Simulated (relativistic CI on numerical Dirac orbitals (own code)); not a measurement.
Forbidden lines of Hs¹⁰⁴⁺

Method of calculation: Dirac-Coulomb-Breit CI, orbitals from a KLI potential per configuration, model QED, unscaled Slater integrals (own radial code, finite nucleus).

CI space (outside the closed core 1s2): 2s2, 2s 2p, 2p2, 2p 3s, 2p 3p, 2s 3s, 2s 3p, 2s 3d, 2s 4s, 2s 4p, 2s 4d, 2s 4f, 2s 5s, 2s 5p, 3s2, 2s 5d, 2s 5f, 2s 5g, 3s 3p, 3p2. Levels of other configurations are missing.

```tsv
λ vac (Å)	Lower	Upper	Type	A (s⁻¹)	log gf
0.2910	2s 2p 3P°_0 [2]	2s 5f 3F°_2 [60]	E2	2.46e+13	-2.81
0.2913	2s 2p 3P°_1 [3]	2s 5f 3F°_3 [59]	E2	4.05e+13	-2.44
0.3170	2s 2p 3P°_1 [3]	2s 4f 3F°_3 [41]	E2	5.52e+13	-2.23
0.3193	2s 2p 3P°_1 [3]	2s 4p 3P°_2 [35]	E2	6.34e+12	-3.31
0.3730	2s 2p 3P°_2 [5]	2s 5f 3F°_4 [61]	E2	4.94e+13	-2.03
0.3748	2s 2p 1P°_1 [6]	2s 5f 1F°_3 [64]	E2	4.20e+13	-2.21
0.3862	2s2 1S_0 [1]	2s 3d 1D_2 [26]	E2	2.07e+14	-1.64
0.3985	2s 2p 3P°_0 [2]	2s 3p 3P°_2 [19]	E2	7.48e+12	-3.05
0.3990	2s 2p 3P°_1 [3]	2s 3p 3P°_2 [19]	E2	1.14e+13	-2.87
0.4154	2s 2p 3P°_2 [5]	2s 4f 3F°_4 [43]	E2	7.25e+13	-1.77
0.4176	2s 2p 1P°_1 [6]	2s 4f 1F°_3 [44]	E2	6.15e+13	-1.95
0.5717	2s 2p 3P°_2 [5]	2s 3p 3P°_2 [19]	E2	1.12e+13	-2.56
0.5759	2s 2p 1P°_1 [6]	2s 3p 3P°_2 [19]	E2	4.65e+12	-2.94
0.6564	2s 2p 3P°_2 [5]	2s 3p 3P°_0 [14]	E2	2.66e+13	-2.77
0.6620	2s 2p 1P°_1 [6]	2s 3p 3P°_0 [14]	M1	3.80e+12	-3.60
1.0775	2s 3d 3D_1 [21]	2s 5g 3G_3 [63]	E2	1.18e+13	-1.84
1.0777	2s 3d 3D_2 [22]	2s 5g 3G_4 [62]	E2	1.37e+13	-1.67
1.1334	2s 3d 3D_3 [25]	2s 5g 3G_5 [65]	E2	1.47e+13	-1.51
1.1360	2s 3d 1D_2 [26]	2s 5g 1G_4 [66]	E2	1.35e+13	-1.63
1.3208	2s 2p 3P°_1 [3]	2s 2p 3P°_2 [5]	E2	1.00e+11	-3.88
1.3208	2s 2p 3P°_1 [3]	2s 2p 3P°_2 [5]	M1	3.24e+12	-2.37
```

Terms are leading LS components. Brackets give the number of a level in order of energy, since labels repeat. The list gives strong lines, with weight on those to low levels, among the lowest 66 of 76 levels, so that lines to higher ones, which can be the strongest, are missing. Levels whose partners in the same complex of configurations lie outside the list can be far off, and so can their lines. Rates are taken at the computed energies, electric ones in the length gauge.

At this charge energies of transitions that change n are usually good to better than 1 %, and those within a shell (Δn = 0) to a few per cent.

LS names give the leading component of a level, which can be under half, so a name can repeat, a term be missing and a line seem to break the LS rules.

The calculation behind this took 1 s of wall time on one thread (processor not recorded).
